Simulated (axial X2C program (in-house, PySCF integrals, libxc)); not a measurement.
## Excited states of AtS⁻ by EOM-EE-CCSD

Calculated with an axial X2C code built on PySCF integrals: two-component X2C with atomic mean-field Coulomb and Gaunt terms, Gaussian nuclei, basis At dyall-acv3z, S dyall-av3z with contracted cores.

R = 2.530 Å (near the PBE0 minimum at charge -1 of the determinant lowest at the starting distance; the state shown can have its own minimum elsewhere).

Vertical excitation energies from the closed-shell determinant state of AtS⁻:

| Ω | excitation (eV) | cm⁻¹ | hole of the leading pair | particle of the leading pair | weight of the pair (for Ω = 0 its time-reversed partner can hold as much again) | singles weight |
| --- | --- | --- | --- | --- | --- | --- |
| 2 | 1.434 | 11570 | 68% S pπ, 19% At pπ, 7% At dπ | 38% S pσ, 31% At pσ, 11% At dσ | 0.93 | 0.94 |
| 1 | 1.541 | 12433 | 68% S pπ, 19% At pπ, 7% At dπ | 38% S pσ, 31% At pσ, 11% At dσ | 0.72 | 0.94 |
| 0⁻ | 1.742 | 14054 | 80% S pπ, 7% At pπ, 6% At dπ | 39% S pσ, 30% At pσ, 10% At dσ | 0.47 | 0.94 |
| 0⁺ | 1.782 | 14374 | 83% S pπ, 6% At dπ | 39% S pσ, 30% At pσ, 10% At dσ | 0.47 | 0.94 |
| 1 | 2.125 | 17141 | 79% S pπ, 7% At pπ, 6% At dπ | 38% S pσ, 32% At pσ, 11% At dσ | 0.71 | 0.93 |
| 2 | 3.260 | 26297 | 56% S pπ, 31% At pπ, 7% At dπ | 73% At sσ, 14% S sσ, 6% At pσ | 0.87 | 0.93 |
| 1 | 3.313 | 26721 | 58% S pπ, 29% At pπ, 7% At dπ | 73% At sσ, 14% S sσ | 0.88 | 0.93 |
| 2 | 3.618 | 29183 | 63% S pπ, 24% At pπ, 7% At dπ | 52% At pσ, 24% At pπ, 11% S pσ | 0.83 | 0.93 |
| 1 | 3.645 | 29396 | 61% S pπ, 25% At pπ, 7% At dπ | 42% At pπ, 39% At pσ, 8% S pσ | 0.85 | 0.93 |
| 0⁻ | 3.677 | 29655 | 33% S pσ, 30% At pσ, 24% At pπ | 38% S pσ, 30% At pσ, 12% At dσ | 0.31 | 0.94 |

This point took 60 s on 1 thread of Arm Neoverse V1, with other jobs on the host.

Reference electrons by ω block (each with its −ω partner): 1/2: 30, 3/2: 15, 5/2: 5, 7/2: 1. 14 electrons of AtS⁻ correlated (inner shells frozen), 88 natural virtual spinors (a truncated set); levels can be off by some tenths of an eV. Roots sought by Ω: (0: 5, 1: 4, 2: 3, 3: 1); the list ends where they run out and leaves out roots under 60 % singles weight. The solver can skip a root, and states that need a further excitation, which the method places far too high, are missing though they may lie low or lowest. T1 of the reference 0.013 (Lee–Taylor). The highest Hartree–Fock level of the anion lies at -2.75 eV; relaxation, partly offset by correlation, puts the detachment threshold some tenths of an eV to over one eV lower in magnitude, and states above it are held by the basis set and are not bound. Number of frozen shells: At 5 s, 4 p, 3 d, 1 f; S 2 s, 1 p.
